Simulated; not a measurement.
Reactions of CH$_{6}$NPSi, SMILES `C=NP[SiH3]`.

Program: an electronic-structure code. Geometries: PBE0-D4/def2-TZVP. ΔE: electronic, gas phase. CCSD(T)/CBS is the MP2 limit (def2-TZVPP, def2-QZVPP) plus CCSD(T) − MP2 in def2-TZVPP, frozen cores. This one scheme is used for every species, atoms too. Functionals use def2-TZVPP. No spin–orbit coupling; open shells (•) take unrestricted orbitals. Spin–orbit coupling would lower the free atoms: a little for C, Si. One conformer a species, not always the lowest.

```json
{"reaction": "`C=NP[SiH3]` → `P[SiH]1CN1`", "B2PLYP (kJ/mol)": "-9", "ωB97X-V (kJ/mol)": "-20", "CCSD/CBS(def2) (kJ/mol)": "-17", "HF/CBS(def2) (kJ/mol)": "12", "CCSD(T)/CBS(def2) (kJ/mol)": "-17"}
{"reaction": "`C=NP[SiH3]` → `PN1C[SiH2]1`", "B2PLYP (kJ/mol)": "16", "ωB97X-V (kJ/mol)": "7", "CCSD/CBS(def2) (kJ/mol)": "10", "HF/CBS(def2) (kJ/mol)": "20", "CCSD(T)/CBS(def2) (kJ/mol)": "13"}
{"reaction": "`C=NP[SiH3]` + H₂O → `OP[SiH3]` + `C=N`", "B2PLYP (kJ/mol)": "-3", "ωB97X-V (kJ/mol)": "-5", "CCSD/CBS(def2) (kJ/mol)": "-2", "HF/CBS(def2) (kJ/mol)": "-19", "CCSD(T)/CBS(def2) (kJ/mol)": "3"}
{"reaction": "`C=NP[SiH3]` + `F[SiH3]` → `F[SiH2]P[SiH3]` + `C=N`", "B2PLYP (kJ/mol)": "-51", "ωB97X-V (kJ/mol)": "-57", "CCSD/CBS(def2) (kJ/mol)": "-59", "HF/CBS(def2) (kJ/mol)": "-48", "CCSD(T)/CBS(def2) (kJ/mol)": "-59"}
{"reaction": "`C=NP[SiH3]` + SiH₄ → `[SiH3]P[SiH3]` + `C=N`", "B2PLYP (kJ/mol)": "-50", "ωB97X-V (kJ/mol)": "-56", "CCSD/CBS(def2) (kJ/mol)": "-60", "HF/CBS(def2) (kJ/mol)": "-50", "CCSD(T)/CBS(def2) (kJ/mol)": "-59"}
{"reaction": "`C=NP[SiH3]` → C• + 6 H• + N• + P• + Si•", "B2PLYP (kJ/mol)": "3210", "ωB97X-V (kJ/mol)": "3282", "CCSD/CBS(def2) (kJ/mol)": "3185", "HF/CBS(def2) (kJ/mol)": "2248", "CCSD(T)/CBS(def2) (kJ/mol)": "3239"}
{"reaction": "`C=NP[SiH3]` + H₂ → `[SiH3]P` + `C=N`", "B2PLYP (kJ/mol)": "-52", "ωB97X-V (kJ/mol)": "-52", "CCSD/CBS(def2) (kJ/mol)": "-57", "HF/CBS(def2) (kJ/mol)": "-75", "CCSD(T)/CBS(def2) (kJ/mol)": "-51"}
{"reaction": "`C=NP[SiH3]` + silanol → `O[SiH2]P[SiH3]` + `C=N`", "B2PLYP (kJ/mol)": "-56", "ωB97X-V (kJ/mol)": "-62", "CCSD/CBS(def2) (kJ/mol)": "-64", "HF/CBS(def2) (kJ/mol)": "-51", "CCSD(T)/CBS(def2) (kJ/mol)": "-65"}
```

Largest T1 diagnostic: 0.015, for `C=NP[SiH3]`.

Wall times of runs on species here (2 to 11 atoms): PBE0-D4/def2-TZVPP single point (14 runs), 0.05 to 19 s each on 2 to 4 threads; wB97X-V/def2-TZVPP single point (14 runs), 0.15 to 40 s each on 2 to 4 threads; CCSD(T)/def2-QZVPP single point (6 runs), 0.15 to 21 s each on 2 threads, plus one NVIDIA H100 GPU for one of the runs; CCSD(T)/def2-TZVPP single point (14 runs), 0.1 s to 9.7 min each on 2 to 4 threads; MP2/def2-QZVPP single point (8 runs), 4.3 s to 1.9 min each on 2 to 4 threads; PBE0-D4/def2-TZVP vibrational analysis (13 runs), 0.15 s to 5.7 min each on 2 threads. They ran on various AMD EPYC, Arm Neoverse and Intel Xeon processors (where recorded). Some hosts and some GPUs were shared, and the program was a development build.
